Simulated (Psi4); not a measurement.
Psi4 was given this input:
```
memory 2 GB

molecule {
1 2
C    -0.01363228   -0.00641662    0.65335312
C     0.01363228    0.00641662   -0.65335312
H     0.20968731    0.85394969    1.29649447
H    -0.26322925   -0.87915153    1.26960612
H    -0.20979374    0.87921939   -1.27947513
H     0.26333568   -0.85401755   -1.28662546
}

set {
  basis 6-31g*
  reference uhf
}

energy('scf')
print_variables()
```

Problem. What nuclear repulsion energy does HF/6-31G* (Psi4 1.11) give?

Solution. 33.4354 Eh

Problem. Estimate the number of basis functions that HF/6-31G* returns for this input.

Solution. 38

Neither value depends on the SCF state: the geometry fixes the nuclear repulsion, and the atoms and basis set (here with Cartesian d functions) fix the number of basis functions.
